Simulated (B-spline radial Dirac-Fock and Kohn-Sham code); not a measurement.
# Photoelectron lines of No⁶⁺ at 196 eV

System: the No⁶⁺ ion in the configuration [Rn] 5f10.

Calculated with a radial B-spline solver, using independent-particle photoionisation in a Dirac-Hartree-Slater potential with a Latter tail, all multipoles, thresholds from Dirac-Fock ΔSCF. The asymmetry parameter β is from the dipole term alone. Kinetic energies are from the vacuum level. Open shells are spread statistically over j, without multiplet splitting.

```
  subshell  electrons  binding (eV)  kinetic (eV)  σ (kb)      β
O6 (5f5/2)       4.29         101.1         94.86     565   1.06
O7 (5f7/2)       5.71         98.29         97.71     588   1.22
   P1 (6s)          2         157.6         38.38    52.3  -0.61
P2 (6p1/2)          2         125.8         70.15     114   1.28
P3 (6p3/2)          4         103.3         92.69     138  -0.45
```

Branching ratios of the spin-orbit partners (statistical value in brackets): 5f 1.04 (1.33), 6p 1.22 (2.00).

At such low photon energies correlation between channels can change these cross sections by tens of per cent.
